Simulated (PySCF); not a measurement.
A geometry optimisation, step by step.

Species: C2H4N2O2Si.
SMILES with atom numbers: `[OH:1][SiH2:2][c:3]1[n:4][cH:5][o:6][n:7]1` (hydrogens: H8 on O1; H9, H10 on Si2; H11 on C5)

Method: PySCF 2.14.0, PBE0-D3(BJ)/def2-SVP geometry optimisation, gas phase; density fitting, grid level 1; the optimiser is geomeTRIC in internal coordinates, started from a GFN2-xTB structure with every atom displaced at random (about 0.01 Å). The frame can shift and turn from step to step; on so coarse a grid that alone can change the energy by a few meV, and forces under 0.02 eV/Å are noise.

Step 0: E = -17067.3830 eV, largest atomic force 2.515 eV/Å
```
atom  x, y, z in Å  |  force x, y, z in eV/Å
O1     -2.298   -0.547    1.309   -1.663   0.570  -0.364
Si2    -1.637    0.378    0.148    0.454   0.190   0.353
C3      0.202    0.043    0.179    2.339  -0.137  -0.022
N4      1.184    0.634   -0.634   -2.349   0.657  -0.614
C5      2.257    0.092   -0.255    0.266  -0.370   0.709
O6      2.104   -0.769    0.744    0.017  -0.158   0.024
N7      0.779   -0.799    1.017   -1.133   0.012   0.115
H8     -1.785   -1.103    1.847    1.205  -1.151   1.093
H9     -1.852    1.798    0.473   -0.058   0.326  -0.179
H10    -2.149   -0.034   -1.142   -0.282   0.013  -0.802
H11     3.233    0.282   -0.623    1.203   0.048  -0.314
```

Step 1: E = -17067.5701 eV, largest atomic force 0.563 eV/Å
```
atom  x, y, z in Å  |  force x, y, z in eV/Å
O1     -1.934   -0.705    1.285    0.179  -0.318   0.372
Si2    -1.265    0.235    0.102    0.035   0.087  -0.236
C3      0.594   -0.093    0.104   -0.185  -0.090  -0.007
N4      1.532    0.477   -0.723    0.363  -0.062   0.088
C5      2.623   -0.101   -0.326   -0.114   0.125  -0.115
O6      2.436   -0.973    0.656    0.084  -0.030   0.056
N7      1.095   -0.968    0.938    0.038   0.042  -0.006
H8     -1.338   -1.253    1.825   -0.218   0.353  -0.381
H9     -1.488    1.690    0.320   -0.009   0.003   0.128
H10    -1.796   -0.102   -1.251    0.000  -0.083   0.078
H11     3.648    0.040   -0.680   -0.173  -0.027   0.021
```

Step 2: E = -17067.5828 eV, largest atomic force 0.175 eV/Å
```
atom  x, y, z in Å  |  force x, y, z in eV/Å
O1     -1.916   -0.710    1.282   -0.066  -0.095   0.131
Si2    -1.272    0.239    0.092    0.010   0.111  -0.135
C3      0.589   -0.087    0.093    0.088  -0.032   0.081
N4      1.543    0.481   -0.720    0.098  -0.104  -0.055
C5      2.622   -0.107   -0.317   -0.006   0.150  -0.035
O6      2.430   -0.968    0.673   -0.114  -0.008  -0.024
N7      1.085   -0.954    0.939   -0.070  -0.037   0.045
H8     -1.289   -1.239    1.789    0.031   0.041  -0.058
H9     -1.507    1.688    0.342    0.015  -0.013   0.037
H10    -1.819   -0.114   -1.247    0.013  -0.027   0.015
H11     3.643    0.018   -0.677    0.000   0.013  -0.001
```

Step 3: E = -17067.5841 eV, largest atomic force 0.253 eV/Å
```
atom  x, y, z in Å  |  force x, y, z in eV/Å
O1     -1.896   -0.709    1.287   -0.205   0.065  -0.036
Si2    -1.278    0.244    0.084   -0.003   0.047  -0.037
C3      0.581   -0.093    0.078    0.036  -0.023  -0.104
N4      1.546    0.460   -0.737   -0.108   0.150   0.058
C5      2.622   -0.103   -0.304   -0.123  -0.151  -0.034
O6      2.412   -0.966    0.683    0.073  -0.039   0.137
N7      1.064   -0.956    0.934    0.069   0.077  -0.052
H8     -1.238   -1.224    1.760    0.174  -0.138   0.121
H9     -1.508    1.690    0.356    0.013  -0.008  -0.025
H10    -1.842   -0.122   -1.242    0.002   0.019  -0.024
H11     3.646    0.025   -0.648    0.072   0.001  -0.003
```

Step 4: E = -17067.5867 eV, largest atomic force 0.097 eV/Å
```
atom  x, y, z in Å  |  force x, y, z in eV/Å
O1     -1.894   -0.714    1.285   -0.093   0.026  -0.013
Si2    -1.279    0.245    0.082    0.004   0.002  -0.001
C3      0.581   -0.089    0.077   -0.009   0.012  -0.016
N4      1.546    0.466   -0.734   -0.054  -0.021   0.013
C5      2.618   -0.110   -0.305    0.057   0.004   0.016
O6      2.410   -0.962    0.691   -0.003  -0.018  -0.007
N7      1.062   -0.947    0.939    0.007   0.035  -0.008
H8     -1.231   -1.230    1.757    0.074  -0.047   0.037
H9     -1.508    1.690    0.354   -0.001   0.000  -0.012
H10    -1.840   -0.118   -1.247   -0.001   0.012  -0.009
H11     3.644    0.015   -0.649    0.019  -0.005   0.001
```

Step 5: E = -17067.5869 eV, largest atomic force 0.074 eV/Å
```
atom  x, y, z in Å  |  force x, y, z in eV/Å
O1     -1.894   -0.716    1.285   -0.006  -0.001   0.003
Si2    -1.282    0.245    0.080    0.006  -0.004   0.002
C3      0.579   -0.085    0.075    0.072   0.015   0.010
N4      1.549    0.465   -0.734   -0.004   0.006  -0.042
C5      2.621   -0.112   -0.302   -0.023   0.008  -0.004
O6      2.407   -0.962    0.695   -0.030   0.020   0.018
N7      1.060   -0.938    0.942   -0.008  -0.055   0.023
H8     -1.225   -1.232    1.753    0.006   0.006  -0.010
H9     -1.513    1.690    0.351   -0.005   0.001  -0.002
H10    -1.843   -0.116   -1.250    0.001   0.004  -0.001
H11     3.649    0.009   -0.644   -0.009   0.001   0.003
```

Step 6: E = -17067.5870 eV, largest atomic force 0.026 eV/Å
```
atom  x, y, z in Å  |  force x, y, z in eV/Å
O1     -1.892   -0.717    1.283    0.013  -0.004   0.002
Si2    -1.282    0.246    0.078    0.004  -0.012   0.003
C3      0.579   -0.085    0.074    0.011  -0.003  -0.002
N4      1.549    0.461   -0.738    0.004  -0.003  -0.003
C5      2.620   -0.113   -0.299    0.008   0.004   0.000
O6      2.405   -0.958    0.703   -0.017   0.005  -0.014
N7      1.057   -0.937    0.944   -0.004  -0.003   0.025
H8     -1.219   -1.232    1.746   -0.011   0.011  -0.011
H9     -1.513    1.691    0.349   -0.003   0.001  -0.001
H10    -1.844   -0.114   -1.252    0.001   0.004  -0.002
H11     3.649    0.007   -0.639   -0.006   0.001   0.002
```

Step 7: E = -17067.5871 eV, largest atomic force 0.036 eV/Å
```
atom  x, y, z in Å  |  force x, y, z in eV/Å
O1     -1.893   -0.718    1.279    0.010  -0.002  -0.002
Si2    -1.282    0.246    0.075    0.001  -0.005   0.004
C3      0.579   -0.085    0.075   -0.032   0.017   0.004
N4      1.550    0.459   -0.737   -0.004  -0.017   0.003
C5      2.619   -0.114   -0.296    0.005  -0.008   0.010
O6      2.403   -0.956    0.708    0.021   0.000   0.005
N7      1.055   -0.933    0.950    0.009   0.010  -0.022
H8     -1.218   -1.232    1.740   -0.010   0.004  -0.002
H9     -1.514    1.691    0.347   -0.002   0.000  -0.001
H10    -1.841   -0.113   -1.256    0.002   0.001  -0.003
H11     3.649    0.004   -0.635    0.001   0.000   0.002
```

Step 8: E = -17067.5871 eV, largest atomic force under 0.02 eV/Å
```
atom  x, y, z in Å  |  force x, y, z in eV/Å
O1     -1.894   -0.719    1.276    0.006   0.000  -0.004
Si2    -1.282    0.246    0.073   -0.003  -0.001  -0.001
C3      0.579   -0.085    0.075   -0.015   0.002   0.002
N4      1.551    0.456   -0.738    0.002  -0.005   0.002
C5      2.620   -0.115   -0.293   -0.001  -0.004   0.005
O6      2.403   -0.954    0.713    0.010  -0.001   0.002
N7      1.055   -0.931    0.952    0.004   0.010  -0.007
H8     -1.219   -1.232    1.738   -0.006   0.001   0.002
H9     -1.516    1.690    0.344    0.000  -0.001   0.001
H10    -1.839   -0.112   -1.259    0.002  -0.001  -0.002
H11     3.650    0.003   -0.631    0.002   0.000   0.000
```

Question: Summarise the path.

Answer: The energy falls by 4.71 kcal/mol from step 0 to step 8; nine tenths of that is first reached at step 1. It falls at every step. The largest force goes from 2.515 to under 0.02 eV/Å. Among the bonds Si2–H10 changes most, from 1.447 to 1.488 Å; the atoms move by 0.093 Å rms after alignment.

Question: Follow the three bonds and two angles with the largest change from start to end.

Answer: 
| step | E above end (kcal/mol) | largest force (eV/Å) | Si2–H10 (Å) | O1–H8 (Å) | O1–Si2 (Å) | Si2–O1–H8 (°) | Si2–C3–N7 (°) |
| --- | --- | --- | --- | --- | --- | --- | --- |
| 0 | 4.71 | 2.515 | 1.447 | 0.928 | 1.625 | 122.0 | 123.7 |
| 1 | 0.39 | 0.563 | 1.492 | 0.974 | 1.653 | 118.0 | 119.6 |
| 2 | 0.10 | 0.175 | 1.489 | 0.965 | 1.652 | 116.1 | 119.2 |
| 3 | 0.07 | 0.253 | 1.487 | 0.960 | 1.655 | 114.3 | 118.6 |
| 4 | 0.01 | 0.097 | 1.488 | 0.963 | 1.657 | 114.2 | 118.5 |
| 5 | 0.01 | 0.074 | 1.488 | 0.965 | 1.658 | 114.0 | 118.3 |
| 6 | 0.00 | 0.026 | 1.488 | 0.966 | 1.658 | 113.7 | 118.2 |
| 7 | 0.00 | 0.036 | 1.488 | 0.966 | 1.659 | 113.5 | 118.1 |
| 8 | 0.00 | under 0.02 | 1.488 | 0.966 | 1.658 | 113.5 | 118.1 |

What follows is the cost of the whole optimisation. On one thread of an Arm Neoverse V1, on a shared host, this took 54 s and 0.51 GiB of memory at its peak.
